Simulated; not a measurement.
# Nudged elastic band run: ClF2H5O4W

The input (input.yaml):

```yaml
crystal:
  periodic: [false, false, false]
  atoms:
    - { symbol: W, position_ang: [0.014296, -0.181636, -0.261296] }
    - { symbol: Cl, position_ang: [0.464235, 0.134044, 2.20364] }
    - { symbol: O, position_ang: [1.840947, -0.604201, -0.612268] }
    - { symbol: H, position_ang: [2.237404, -1.490235, -0.702314] }
    - { symbol: O, position_ang: [0.331478, 1.626043, -0.275735] }
    - { symbol: H, position_ang: [0.576588, 2.322068, 0.42179] }
    - { symbol: O, position_ang: [-1.862921, 0.046178, -0.013001] }
    - { symbol: H, position_ang: [-2.539396, -0.651169, 0.067532] }
    - { symbol: O, position_ang: [-0.189773, -1.959184, 0.414233] }
    - { symbol: H, position_ang: [-0.078384, -2.202799, 1.35294] }
    - { symbol: F, position_ang: [-0.341226, -0.546738, -2.076075] }
    - { symbol: F, position_ang: [0.924707, 2.9367, 1.796878] }
    - { symbol: H, position_ang: [0.823743, 2.04963, 2.193874] }
basis:
  gaussian: { orbitals: def2-SVP }
hamiltonian:
  xc: pbe
neb:
  order_check: false
  images: 5
  f_tol: 0.03
  max_iterations: 60
  final_atoms:
    - { symbol: W, position_ang: [0.1655392, 0.09860831, -0.40429851] }
    - { symbol: Cl, position_ang: [-1.290565, 0.4823073, 3.34587146] }
    - { symbol: O, position_ang: [1.92868587, -0.47301668, -0.88270847] }
    - { symbol: H, position_ang: [2.33785547, -1.35515177, -0.77005837] }
    - { symbol: O, position_ang: [0.48767645, 1.82556514, -1.08719204] }
    - { symbol: H, position_ang: [0.97715167, 2.57603722, -0.70240895] }
    - { symbol: O, position_ang: [-1.57567876, 0.37766803, 0.252279] }
    - { symbol: H, position_ang: [-1.94141439, 0.11157819, 1.1357874] }
    - { symbol: O, position_ang: [0.12166571, -1.51038187, 0.65884826] }
    - { symbol: H, position_ang: [0.88531463, -1.86004422, 1.15264041] }
    - { symbol: F, position_ang: [-0.52750553, -0.5423985, -2.02474874] }
    - { symbol: F, position_ang: [0.87651973, 0.91591405, 1.24372079] }
    - { symbol: H, position_ang: [-0.24354704, 0.8320158, 2.59246576] }
  initial_path:
    images:
      - { positions_ang: [[0.014296, -0.181636, -0.261296], [0.464235, 0.134044, 2.20364], [1.840947, -0.604201, -0.612268], [2.237404, -1.490235, -0.702314], [0.331478, 1.626043, -0.275735], [0.576588, 2.322068, 0.42179], [-1.862921, 0.046178, -0.013001], [-2.539396, -0.651169, 0.067532], [-0.189773, -1.959184, 0.414233], [-0.078384, -2.202799, 1.35294], [-0.341226, -0.546738, -2.076075], [0.924707, 2.9367, 1.796878], [0.823743, 2.04963, 2.193874]] }
      - { positions_ang: [[0.01158174, -0.12091306, -0.17523391], [0.2810231, 0.11079065, 2.3806327], [1.87482727, -0.43482234, -0.38687965], [2.2354704, -1.34807991, -0.44274935], [0.25572866, 1.72989552, -0.19880224], [0.22167921, 2.31113036, 0.02001854], [-1.88537446, 0.06316221, -0.03203951], [-2.4611572, -0.43085814, 0.33298156], [-0.15715652, -1.95163431, 0.28906109], [0.02867271, -2.22580955, 1.2122074], [-0.20482774, -0.37866228, -2.00124187], [1.10587708, 2.42967619, 1.42835016], [0.89535375, 1.72482567, 2.08389307]] }
      - { positions_ang: [[0.00886747, -0.06019013, -0.08917182], [0.09781121, 0.08753729, 2.5576254], [1.90870754, -0.26544368, -0.16149129], [2.23353679, -1.20592482, -0.1831847], [0.17997931, 1.83374804, -0.12186948], [-0.13322958, 2.30019273, -0.38175293], [-1.90782793, 0.08014643, -0.05107801], [-2.38291839, -0.21054729, 0.59843113], [-0.12454004, -1.94408462, 0.16388918], [0.13572943, -2.2488201, 1.0714748], [-0.06842947, -0.21058656, -1.92640873], [1.28704716, 1.92265237, 1.05982232], [0.96696449, 1.40002134, 1.97391214]] }
      - { positions_ang: [[0.00615321, 0.00053281, -0.00310973], [-0.08540069, 0.06428394, 2.7346181], [1.9425878, -0.09606502, 0.06389706], [2.23160319, -1.06376973, 0.07637995], [0.10422997, 1.93760055, -0.04493673], [-0.48813837, 2.28925509, -0.78352439], [-1.93028139, 0.09713064, -0.07011652], [-2.30467959, 0.00976357, 0.86388069], [-0.09192356, -1.93653494, 0.03871727], [0.24278614, -2.27183065, 0.9307422], [0.06796879, -0.04251083, -1.8515756], [1.46821724, 1.41562856, 0.69129447], [1.03857524, 1.07521701, 1.86393121]] }
      - { positions_ang: [[0.05928187, 0.03322464, -0.13683932], [-0.48712213, 0.20362506, 2.93836922], [1.93795383, -0.22171558, -0.25163811], [2.26702061, -1.16089707, -0.20576616], [0.23204546, 1.90025542, -0.39235517], [0.00029164, 2.38484913, -0.75648591], [-1.81208051, 0.1906431, 0.03734866], [-2.18359119, 0.04370178, 0.95451626], [-0.02072713, -1.79448392, 0.2454276], [0.4569623, -2.13456851, 1.00470827], [-0.13052265, -0.20914006, -1.90929998], [1.27098474, 1.24905706, 0.87543658], [0.61120115, 0.99414994, 2.10677606]] }
      - { positions_ang: [[0.11241054, 0.06591647, -0.27056892], [-0.88884356, 0.34296618, 3.14212034], [1.93331985, -0.34736613, -0.56717329], [2.30243804, -1.25802442, -0.48791226], [0.35986095, 1.86291028, -0.7397736], [0.48872166, 2.48044318, -0.72944743], [-1.69387964, 0.28415557, 0.14481383], [-2.06250279, 0.07763999, 1.04515183], [0.05046929, -1.65243289, 0.45213793], [0.67113847, -1.99730636, 1.07867434], [-0.32901409, -0.37576928, -1.96702436], [1.07375223, 1.08248555, 1.05957869], [0.18382705, 0.91308287, 2.34962091]] }
      - { positions_ang: [[0.1655392, 0.09860831, -0.40429851], [-1.290565, 0.4823073, 3.34587146], [1.92868587, -0.47301668, -0.88270847], [2.33785547, -1.35515177, -0.77005837], [0.48767645, 1.82556514, -1.08719204], [0.97715167, 2.57603722, -0.70240895], [-1.57567876, 0.37766803, 0.252279], [-1.94141439, 0.11157819, 1.1357874], [0.12166571, -1.51038187, 0.65884826], [0.88531463, -1.86004422, 1.15264041], [-0.52750553, -0.5423985, -2.02474874], [0.87651973, 0.91591405, 1.24372079], [-0.24354704, 0.8320158, 2.59246576]] }
```

Launched with:

```bash
$ dft run input.yaml --threads 4 --pin off --max-ram 5120MiB --backend cpu --events-out ev --progress --plain --runs-dir out
```

Output, in part (warnings, iteration lines):

```
NEB end point (image 0): max|allowed force component| = 1.885e-2 eV/Å (the criterion of neb.relax_end_points is 1.000e-2)
WARN: NEB end point (image 6): max|allowed force component| = 2.691e-1 eV/Å (the criterion of neb.relax_end_points is 1.000e-2). That is over neb.f_tol: it is no minimum, so the barrier can be far off. Relax it first
NEB iter   1: max|band force component| = 6.667e1 eV/Å  barrier→ = 13.8893 eV  barrier← = 13.8597 eV  Δτ_max = 0.2000 Å  (333 SCF iters)
NEB iter   2: max|band force component| = 9.341e0 eV/Å  barrier→ = 4.6648 eV  barrier← = 4.6352 eV  Δτ_max = 0.2000 Å  (222 SCF iters)
NEB iter   3: max|band force component| = 5.333e0 eV/Å  barrier→ = 2.6333 eV  barrier← = 2.6037 eV  Δτ_max = 0.2000 Å  (208 SCF iters)
NEB iter   4: max|band force component| = 1.879e0 eV/Å  barrier→ = 1.7431 eV  barrier← = 1.7135 eV  Δτ_max = 0.2000 Å  (202 SCF iters)
NEB iter   5: max|band force component| = 1.466e0 eV/Å  barrier→ = 1.3634 eV  barrier← = 1.3338 eV  Δτ_max = 0.1987 Å  (198 SCF iters)
NEB iter   6: max|band force component| = 8.996e-1 eV/Å  barrier→ = 1.2343 eV  barrier← = 1.2047 eV  Δτ_max = 0.1976 Å  (195 SCF iters)
NEB iter   7: max|band force component| = 4.578e0 eV/Å  barrier→ = 1.4436 eV  barrier← = 1.4140 eV  Δτ_max = 0.1003 Å  (189 SCF iters)
NEB iter   8: max|band force component| = 1.188e0 eV/Å  barrier→ = 1.1302 eV  barrier← = 1.1006 eV  Δτ_max = 0.1980 Å  (188 SCF iters)
NEB iter   9: max|band force component| = 2.410e0 eV/Å  barrier→ = 1.0915 eV  barrier← = 1.0619 eV  Δτ_max = 0.1049 Å  (185 SCF iters)
NEB iter  10: max|band force component| = 3.496e-1 eV/Å  barrier→ = 1.0418 eV  barrier← = 1.0122 eV  CI = image 3  Δτ_max = 0.2000 Å  (180 SCF iters)
NEB iter  11: max|band force component| = 1.746e0 eV/Å  barrier→ = 1.1932 eV  barrier← = 1.1636 eV  CI = image 3  Δτ_max = 0.1028 Å  (190 SCF iters)
NEB iter  12: max|band force component| = 3.685e-1 eV/Å  barrier→ = 1.2359 eV  barrier← = 1.2063 eV  CI = image 3  Δτ_max = 0.1448 Å  (180 SCF iters)
NEB iter  13: max|band force component| = 3.623e-1 eV/Å  barrier→ = 1.2711 eV  barrier← = 1.2415 eV  CI = image 3  Δτ_max = 0.0722 Å  (177 SCF iters)
NEB iter  14: max|band force component| = 2.488e-1 eV/Å  barrier→ = 1.2492 eV  barrier← = 1.2196 eV  CI = image 3  Δτ_max = 0.0730 Å  (168 SCF iters)
NEB iter  15: max|band force component| = 1.289e-1 eV/Å  barrier→ = 1.2381 eV  barrier← = 1.2085 eV  CI = image 3  Δτ_max = 0.0726 Å  (165 SCF iters)
NEB iter  16: max|band force component| = 1.586e-1 eV/Å  barrier→ = 1.2375 eV  barrier← = 1.2079 eV  CI = image 3  Δτ_max = 0.0363 Å  (168 SCF iters)
NEB iter  17: max|band force component| = 9.288e-2 eV/Å  barrier→ = 1.2363 eV  barrier← = 1.2067 eV  CI = image 3  Δτ_max = 0.0363 Å  (166 SCF iters)
NEB iter  18: max|band force component| = 9.114e-2 eV/Å  barrier→ = 1.2354 eV  barrier← = 1.2058 eV  CI = image 3  Δτ_max = 0.0363 Å  (166 SCF iters)
NEB iter  19: max|band force component| = 6.090e-2 eV/Å  barrier→ = 1.2345 eV  barrier← = 1.2049 eV  CI = image 3  Δτ_max = 0.0363 Å  (167 SCF iters)
NEB iter  20: max|band force component| = 2.667e-2 eV/Å  barrier→ = 1.2340 eV  barrier← = 1.2044 eV  CI = image 3  Δτ_max = 0.0158 Å  (164 SCF iters)
NEB iter  21: max|band force component| = 2.748e-2 eV/Å  barrier→ = 1.2336 eV  barrier← = 1.2040 eV  CI = image 3  Δτ_max = 0.0155 Å  (34 SCF iters)
NEB iter  22: max|band force component| = 5.197e-2 eV/Å  barrier→ = 1.2332 eV  barrier← = 1.2036 eV  CI = image 3  Δτ_max = 0.0726 Å  (34 SCF iters)
NEB iter  23: max|band force component| = 4.907e-2 eV/Å  barrier→ = 1.2328 eV  barrier← = 1.2032 eV  CI = image 3  Δτ_max = 0.0524 Å  (167 SCF iters)
NEB iter  24: max|band force component| = 3.397e-2 eV/Å  barrier→ = 1.2319 eV  barrier← = 1.2023 eV  CI = image 3  Δτ_max = 0.0719 Å  (167 SCF iters)
NEB iter  25: max|band force component| = 1.269e-1 eV/Å  barrier→ = 1.2295 eV  barrier← = 1.1999 eV  CI = image 3  Δτ_max = 0.0358 Å  (165 SCF iters)
NEB iter  26: max|band force component| = 3.267e-2 eV/Å  barrier→ = 1.2271 eV  barrier← = 1.1975 eV  CI = image 3  Δτ_max = 0.0717 Å  (166 SCF iters)
NEB iter  27: max|band force component| = 8.195e-2 eV/Å  barrier→ = 1.2221 eV  barrier← = 1.1925 eV  CI = image 3  Δτ_max = 0.0359 Å  (168 SCF iters)
NEB iter  28: max|band force component| = 3.634e-2 eV/Å  barrier→ = 1.2184 eV  barrier← = 1.1888 eV  CI = image 3  Δτ_max = 0.0717 Å  (164 SCF iters)
NEB iter  29: max|band force component| = 6.839e-2 eV/Å  barrier→ = 1.2135 eV  barrier← = 1.1839 eV  CI = image 3  Δτ_max = 0.0359 Å  (169 SCF iters)
NEB iter  30: max|band force component| = 5.462e-2 eV/Å  barrier→ = 1.2096 eV  barrier← = 1.1800 eV  CI = image 3  Δτ_max = 0.0717 Å  (168 SCF iters)
NEB iter  31: max|band force component| = 6.998e-2 eV/Å  barrier→ = 1.2051 eV  barrier← = 1.1755 eV  CI = image 3  Δτ_max = 0.0717 Å  (166 SCF iters)
NEB iter  32: max|band force component| = 8.647e-2 eV/Å  barrier→ = 1.1994 eV  barrier← = 1.1698 eV  CI = image 3  Δτ_max = 0.0717 Å  (167 SCF iters)
NEB iter  33: max|band force component| = 9.986e-2 eV/Å  barrier→ = 1.1928 eV  barrier← = 1.1632 eV  CI = image 3  Δτ_max = 0.0717 Å  (163 SCF iters)
NEB iter  34: max|band force component| = 9.433e-2 eV/Å  barrier→ = 1.1827 eV  barrier← = 1.1531 eV  CI = image 3  Δτ_max = 0.1430 Å  (167 SCF iters)
NEB iter  35: max|band force component| = 8.693e-2 eV/Å  barrier→ = 1.1668 eV  barrier← = 1.1372 eV  CI = image 3  Δτ_max = 0.1415 Å  (170 SCF iters)
NEB iter  36: max|band force component| = 2.211e-1 eV/Å  barrier→ = 1.1482 eV  barrier← = 1.1186 eV  CI = image 3  Δτ_max = 0.0722 Å  (181 SCF iters)
NEB iter  37: max|band force component| = 1.274e-1 eV/Å  barrier→ = 1.1308 eV  barrier← = 1.1012 eV  CI = image 3  Δτ_max = 0.0719 Å  (168 SCF iters)
NEB iter  38: max|band force component| = 1.150e-1 eV/Å  barrier→ = 1.1088 eV  barrier← = 1.0792 eV  CI = image 3  Δτ_max = 0.0721 Å  (169 SCF iters)
NEB iter  39: max|band force component| = 1.405e-1 eV/Å  barrier→ = 1.0853 eV  barrier← = 1.0558 eV  CI = image 3  Δτ_max = 0.0359 Å  (167 SCF iters)
NEB iter  40: max|band force component| = 1.501e-1 eV/Å  barrier→ = 1.0733 eV  barrier← = 1.0437 eV  CI = image 3  Δτ_max = 0.0719 Å  (165 SCF iters)
NEB iter  41: max|band force component| = 1.642e-1 eV/Å  barrier→ = 1.0491 eV  barrier← = 1.0195 eV  CI = image 3  Δτ_max = 0.1439 Å  (168 SCF iters)
NEB iter  42: max|band force component| = 1.974e-1 eV/Å  barrier→ = 0.9963 eV  barrier← = 0.9667 eV  CI = image 3  Δτ_max = 0.1433 Å  (176 SCF iters)
NEB iter  43: max|band force component| = 2.336e-1 eV/Å  barrier→ = 0.9351 eV  barrier← = 0.9055 eV  CI = image 3  Δτ_max = 0.1434 Å  (175 SCF iters)
NEB iter  44: max|band force component| = 2.506e-1 eV/Å  barrier→ = 0.8666 eV  barrier← = 0.8370 eV  CI = image 3  Δτ_max = 0.1435 Å  (179 SCF iters)
NEB iter  45: max|band force component| = 2.608e-1 eV/Å  barrier→ = 0.7936 eV  barrier← = 0.7640 eV  CI = image 3  Δτ_max = 0.1437 Å  (177 SCF iters)
NEB iter  46: max|band force component| = 2.949e-1 eV/Å  barrier→ = 0.7165 eV  barrier← = 0.6869 eV  CI = image 3  Δτ_max = 0.1427 Å  (176 SCF iters)
NEB iter  47: max|band force component| = 2.979e-1 eV/Å  barrier→ = 0.6524 eV  barrier← = 0.6228 eV  CI = image 3  Δτ_max = 0.1428 Å  (180 SCF iters)
NEB iter  48: max|band force component| = 2.571e-1 eV/Å  barrier→ = 0.6076 eV  barrier← = 0.5780 eV  CI = image 3  Δτ_max = 0.1432 Å  (182 SCF iters)
NEB iter  49: max|band force component| = 2.430e-1 eV/Å  barrier→ = 0.5847 eV  barrier← = 0.5551 eV  CI = image 3  Δτ_max = 0.1439 Å  (181 SCF iters)
NEB iter  50: max|band force component| = 3.067e-1 eV/Å  barrier→ = 0.5886 eV  barrier← = 0.5590 eV  CI = image 3  Δτ_max = 0.0720 Å  (181 SCF iters)
NEB iter  51: max|band force component| = 2.622e-1 eV/Å  barrier→ = 0.5749 eV  barrier← = 0.5453 eV  CI = image 3  Δτ_max = 0.0717 Å  (172 SCF iters)
NEB iter  52: max|band force component| = 7.173e-1 eV/Å  barrier→ = 0.5719 eV  barrier← = 0.5423 eV  CI = image 3  Δτ_max = 0.0358 Å  (172 SCF iters)
NEB iter  53: max|band force component| = 1.747e-1 eV/Å  barrier→ = 0.5697 eV  barrier← = 0.5401 eV  CI = image 3  Δτ_max = 0.0723 Å  (168 SCF iters)
NEB iter  54: max|band force component| = 9.060e-2 eV/Å  barrier→ = 0.5682 eV  barrier← = 0.5386 eV  CI = image 3  Δτ_max = 0.0717 Å  (164 SCF iters)
NEB iter  55: max|band force component| = 3.201e-1 eV/Å  barrier→ = 0.5674 eV  barrier← = 0.5378 eV  CI = image 3  Δτ_max = 0.0359 Å  (168 SCF iters)
NEB iter  56: max|band force component| = 1.662e-1 eV/Å  barrier→ = 0.5669 eV  barrier← = 0.5373 eV  CI = image 3  Δτ_max = 0.0360 Å  (166 SCF iters)
NEB iter  57: max|band force component| = 8.590e-2 eV/Å  barrier→ = 0.5667 eV  barrier← = 0.5371 eV  CI = image 3  Δτ_max = 0.0714 Å  (165 SCF iters)
NEB iter  58: max|band force component| = 1.183e-1 eV/Å  barrier→ = 0.5667 eV  barrier← = 0.5371 eV  CI = image 3  Δτ_max = 0.1431 Å  (168 SCF iters)
NEB iter  59: max|band force component| = 2.109e-1 eV/Å  barrier→ = 0.5667 eV  barrier← = 0.5371 eV  CI = image 3  Δτ_max = 0.0722 Å  (174 SCF iters)
NEB iter  60: max|band force component| = 3.065e-1 eV/Å  barrier→ = 0.5666 eV  barrier← = 0.5371 eV  CI = image 3  Δτ_max = 0.0359 Å  (156 SCF iters)
Error: NEB band did not converge after 60 iterations: max|band force component| = 3.07e-1 eV/Å (threshold 3.0e-2), which iteration 21 met ahead of a move of the climbing image (`neb.f_tol`); raise `neb.max_iterations` in a new run, which can start from the last band evaluated (`neb.initial_path`, …
```

It did not converge within its limit. The band force fell under the threshold earlier too, but the program's further tests of the path sent the band on. The band didn't meet its force threshold, so its energies are provisional: the largest band force was still 0.31 eV/Å, and over the last iterations the top stayed at 0.57 eV. Neighbouring images lie up to 2.8 Å apart, so the band is torn or far too coarse. The end points aren't both relaxed to the band's threshold either. Inner images lie below an end point, which means an intermediate or an end that isn't the lowest structure nearby. The orbitals stay closed-shell, which can raise the energy where a bond breaks towards radicals; this wasn't checked here.

Final band (atoms are numbered from 1 in the order of the input):

```tsv
image	path coordinate (Å)	energy (eV)	W1–Cl2 (Å)	F12–H13 (Å)	W1–F12 (Å)
0	0.00	0.00	2.53	0.98	3.85
1	2.83	0.38	2.50	0.95	3.58
2	5.67	0.34	2.48	0.94	3.85
3	8.52	0.57	2.93	1.13	2.24
4	11.00	-0.11	4.17	1.66	1.99
5	13.49	0.09	4.34	1.83	1.96
6	15.98	0.03	4.04	1.76	1.97
```

Time of the run: 6.4 min on 4 threads of Intel(R) Xeon(R) 6975P-C (Granite Rapids), with other jobs on the host, peak memory 0.27 GiB.
